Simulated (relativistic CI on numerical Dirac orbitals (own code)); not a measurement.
**Forbidden lines of No²⁵⁺**

Method of calculation: Dirac-Coulomb-Breit CI, KLI orbitals optimised for each configuration, QED by a radiative potential, unscaled Slater integrals (own radial code, finite nucleus).

Configuration list (outside the closed core [Kr] 4d10): 4f¹⁴5s²5p⁶5d⁹, 4f¹⁴5s²5p⁶5d⁸5f, 4f¹⁴5s²5p⁵5d¹⁰, 4f¹⁴5s²5p⁶5d⁸6s, 4f¹⁴5s²5p⁶5d⁸5g, 4f¹⁴5s5p⁶5d¹⁰, 4f¹⁴5s²5p⁵5d⁹5f, 4f¹⁴5s²5p⁶5d⁸6p, 4f¹⁴5s²5p⁶5d⁷5f6s, 4f¹⁴5s²5p⁶5d⁷6s6p, 4f¹⁴5s²5p⁵5d⁹5g, 4f¹⁴5s5p⁶5d⁹5f, 4f¹⁴5s²5p⁶5d⁸6d, 4f¹⁴5s²5p⁵5d⁹6s, 4f¹⁴5s²5p⁶5d⁷5f5g, 4f¹⁴5s²5p⁶5d⁸7s, 4f¹⁴5s²5p⁶5d⁸6f, 4f¹⁴5s²5p⁶5d⁸7p, 4f¹⁴5s²5p⁵5d⁹6d, 4f¹⁴5s²5p⁶5d⁸7f, 4f¹⁴5s²5p⁶5d⁸8p, 4f¹³5s²5p⁶5d¹⁰, 4f¹⁴5s5p⁶5d⁸6s6p, 4f¹⁴5s²5p⁶5d⁷6s², 4f¹⁴5s²5p⁶5d⁶5f6s², 4f¹⁴5s²5p⁶5d⁶5g6s², 4f¹⁴5s²5p⁵5d⁷5f6s², 4f¹⁴5p⁶5d¹⁰6s, 4f¹⁴5p⁵5d¹⁰5f6s. Double excitations out of closed p, d and f shells are left out; levels of such configurations are missing from the list, as are those of other unlisted configurations, and high levels can miss mixing partners.

```
λ vac (nm)                         Lower                         Upper  Type   A (s⁻¹)  log gf
    6.7840       4f¹⁴5s²5p⁶5d⁹ ²D5/2 [1]    4f¹⁴5s²5p⁶5d⁸6s ²P3/2 [67]    E2  2.44e+07   -4.17
    6.8362       4f¹⁴5s²5p⁶5d⁹ ²D5/2 [1]    4f¹⁴5s²5p⁶5d⁸6s ⁴P5/2 [65]    E2  1.77e+07   -4.13
    6.8439       4f¹⁴5s²5p⁶5d⁹ ²D5/2 [1]    4f¹⁴5s²5p⁶5d⁸6s ⁴P3/2 [61]    E2  5.70e+05   -5.80
    6.9336       4f¹⁴5s²5p⁶5d⁹ ²D5/2 [1]    4f¹⁴5s²5p⁶5d⁸6s ⁴F5/2 [53]    E2  1.58e+06   -5.17
    6.9439       4f¹⁴5s²5p⁶5d⁹ ²D5/2 [1]    4f¹⁴5s²5p⁶5d⁸6s ⁴F7/2 [51]    E2  1.75e+07   -4.00
    6.9988       4f¹⁴5s²5p⁶5d⁹ ²D5/2 [1]   4f¹⁴5s²5p⁶5d⁸5f ⁴G°9/2 [46]    M2  9.49e+03   -7.16
    7.1101       4f¹⁴5s²5p⁶5d⁹ ²D5/2 [1]   4f¹⁴5s²5p⁶5d⁸5f ⁴H°9/2 [40]    M2  2.98e+03   -7.65
    7.3980       4f¹⁴5s²5p⁶5d⁹ ²D5/2 [1]    4f¹⁴5s²5p⁶5d⁸6s ²S1/2 [32]    E2  1.74e+07   -4.54
    7.6115       4f¹⁴5s²5p⁶5d⁹ ²D3/2 [2]    4f¹⁴5s²5p⁶5d⁸6s ²P3/2 [67]    E2  1.38e+07   -4.32
    7.6210       4f¹⁴5s²5p⁶5d⁹ ²D5/2 [1]    4f¹⁴5s²5p⁶5d⁸6s ²D3/2 [24]    E2  2.41e+07   -4.08
    7.6628       4f¹⁴5s²5p⁶5d⁹ ²D5/2 [1]    4f¹⁴5s²5p⁶5d⁸6s ²D5/2 [23]    E2  9.67e+06   -4.29
    7.6773       4f¹⁴5s²5p⁶5d⁹ ²D3/2 [2]    4f¹⁴5s²5p⁶5d⁸6s ⁴P5/2 [65]    E2  8.14e+06   -4.37
    7.6869       4f¹⁴5s²5p⁶5d⁹ ²D3/2 [2]    4f¹⁴5s²5p⁶5d⁸6s ⁴P3/2 [61]    E2  3.42e+06   -4.92
    7.7115       4f¹⁴5s²5p⁶5d⁹ ²D5/2 [1]    4f¹⁴5s²5p⁶5d⁸6s ²F7/2 [21]    E2  2.95e+07   -3.68
    7.7833       4f¹⁴5s²5p⁶5d⁹ ²D5/2 [1]   4f¹⁴5s²5p⁶5d⁸5f ²G°9/2 [18]    M2  2.97e+03   -7.57
    7.8003       4f¹⁴5s²5p⁶5d⁹ ²D3/2 [2]    4f¹⁴5s²5p⁶5d⁸6s ⁴F5/2 [53]    E2  8.92e+06   -4.31
    7.8030       4f¹⁴5s²5p⁶5d⁹ ²D5/2 [1]    4f¹⁴5s²5p⁶5d⁸6s ⁴F9/2 [16]    E2  1.88e+06   -4.76
    7.8134       4f¹⁴5s²5p⁶5d⁹ ²D3/2 [2]    4f¹⁴5s²5p⁶5d⁸6s ⁴F7/2 [51]    E2  4.24e+05   -5.51
    7.8152       4f¹⁴5s²5p⁶5d⁹ ²D5/2 [1]   4f¹⁴5s²5p⁶5d⁸5f ²G°9/2 [15]    M2  3.73e+04   -6.47
    7.9846       4f¹⁴5s²5p⁶5d⁹ ²D5/2 [1]    4f¹⁴5s²5p⁶5d⁸5f ⁴G°9/2 [8]    M2  5.92e+03   -7.25
    49.243  4f¹⁴5s²5p⁶5d⁸5f ⁴H°11/2 [10]  4f¹⁴5s²5p⁶5d⁸5f ²H°11/2 [66]    M1  1.45e+04   -5.20
    49.523  4f¹⁴5s²5p⁶5d⁸5f ⁴H°11/2 [10]  4f¹⁴5s²5p⁶5d⁸5f ²I°11/2 [64]    M1  1.04e+04   -5.34
    52.944    4f¹⁴5s²5p⁶5d⁸5f ⁴F°7/2 [5]   4f¹⁴5s²5p⁶5d⁸5f ²G°9/2 [44]    M1  4.57e+03   -5.72
    56.064  4f¹⁴5s²5p⁶5d⁸5f ⁴I°15/2 [13]  4f¹⁴5s²5p⁶5d⁸5f ²K°15/2 [57]    M1  2.19e+04   -4.78
    56.124  4f¹⁴5s²5p⁶5d⁸5f ⁴H°13/2 [17]  4f¹⁴5s²5p⁶5d⁸5f ²I°11/2 [64]    M1  1.42e+04   -5.10
    58.215    4f¹⁴5s²5p⁶5d⁸5f ⁴G°9/2 [8]   4f¹⁴5s²5p⁶5d⁸5f ²G°9/2 [44]    M1  1.16e+04   -5.23
    58.432    4f¹⁴5s²5p⁶5d⁸5f ⁴F°7/2 [5]   4f¹⁴5s²5p⁶5d⁸5f ⁴H°9/2 [40]    M1  5.89e+03   -5.52
    59.586   4f¹⁴5s²5p⁶5d⁸5f ²I°13/2 [7]  4f¹⁴5s²5p⁶5d⁸5f ²K°13/2 [42]    M1  1.85e+04   -4.86
    60.996  4f¹⁴5s²5p⁶5d⁸5f ²H°11/2 [22]  4f¹⁴5s²5p⁶5d⁸5f ²H°11/2 [66]    M1  7.72e+03   -5.29
    61.033   4f¹⁴5s²5p⁶5d⁸5f ²G°9/2 [15]  4f¹⁴5s²5p⁶5d⁸5f ⁴H°11/2 [54]    M1  6.86e+03   -5.34
    61.427  4f¹⁴5s²5p⁶5d⁸5f ²H°11/2 [22]  4f¹⁴5s²5p⁶5d⁸5f ²I°11/2 [64]    M1  8.21e+03   -5.25
    61.900  4f¹⁴5s²5p⁶5d⁸5f ⁴I°15/2 [13]  4f¹⁴5s²5p⁶5d⁸5f ⁴I°13/2 [48]    M1  6.99e+04   -4.25
    62.402       4f¹⁴5s²5p⁶5d⁹ ²D5/2 [1]       4f¹⁴5s²5p⁶5d⁹ ²D3/2 [2]    M1  6.60e+04   -4.81
    62.908  4f¹⁴5s²5p⁶5d⁸5f ⁴H°13/2 [17]  4f¹⁴5s²5p⁶5d⁸5f ⁴H°11/2 [54]    M1  5.04e+04   -4.44
    62.959  4f¹⁴5s²5p⁶5d⁸5f ²H°11/2 [22]   4f¹⁴5s²5p⁶5d⁸5f ²H°9/2 [60]    M1  1.70e+04   -5.00
    64.919    4f¹⁴5s²5p⁶5d⁸5f ⁴G°9/2 [8]   4f¹⁴5s²5p⁶5d⁸5f ⁴H°9/2 [40]    M1  9.78e+03   -5.21
    65.312   4f¹⁴5s²5p⁶5d⁸5f ²I°13/2 [7]  4f¹⁴5s²5p⁶5d⁸5f ⁴I°11/2 [39]    M1  6.95e+04   -4.27
    65.991  4f¹⁴5s²5p⁶5d⁸5f ⁴H°13/2 [17]  4f¹⁴5s²5p⁶5d⁸5f ⁴I°13/2 [48]    M1  8.81e+03   -5.09
    67.005   4f¹⁴5s²5p⁶5d⁸5f ²G°9/2 [15]   4f¹⁴5s²5p⁶5d⁸5f ⁴G°9/2 [46]    M1  2.12e+04   -4.85
    68.608  4f¹⁴5s²5p⁶5d⁸5f ⁴H°11/2 [10]   4f¹⁴5s²5p⁶5d⁸5f ⁴H°9/2 [40]    M1  5.52e+04   -4.41
    69.647  4f¹⁴5s²5p⁶5d⁸5f ²H°11/2 [22]  4f¹⁴5s²5p⁶5d⁸5f ⁴H°11/2 [54]    M1  1.10e+04   -5.02
    70.787   4f¹⁴5s²5p⁶5d⁸5f ²G°9/2 [26]   4f¹⁴5s²5p⁶5d⁸5f ²H°9/2 [60]    M1  2.40e+04   -4.74
    71.740   4f¹⁴5s²5p⁶5d⁸5f ²G°9/2 [18]   4f¹⁴5s²5p⁶5d⁸5f ²G°9/2 [44]    M1  1.68e+04   -4.89
    73.704  4f¹⁴5s²5p⁶5d⁸5f ⁴G°11/2 [27]  4f¹⁴5s²5p⁶5d⁸5f ²H°11/2 [66]    M1  1.06e+04   -4.98
    77.533  4f¹⁴5s²5p⁶5d⁸5f ²H°11/2 [22]   4f¹⁴5s²5p⁶5d⁸5f ⁴G°9/2 [46]    M1  8.98e+03   -5.09
```

Terms are leading LS components. Brackets give the number of a level in order of energy, since labels repeat. The list gives strong lines, with weight on those to low levels, among the lowest 400 of 6535 levels, so that lines to higher ones, which can be the strongest, are missing. Levels whose partners in the same complex of configurations lie outside the list can be far off, and so can their lines. Rates are taken at the computed energies, electric ones in the length gauge.

At this charge energies of transitions that change n are usually good to better than 1 %, and those within a shell (Δn = 0) to a few per cent.

LS names give the leading component of a level, which can be under half, so a name can repeat, a term be missing and a line seem to break the LS rules.

Run time: the run behind this took 10 s of wall time on one thread of Arm Neoverse V2. The host was shared with other jobs, which can slow a run.
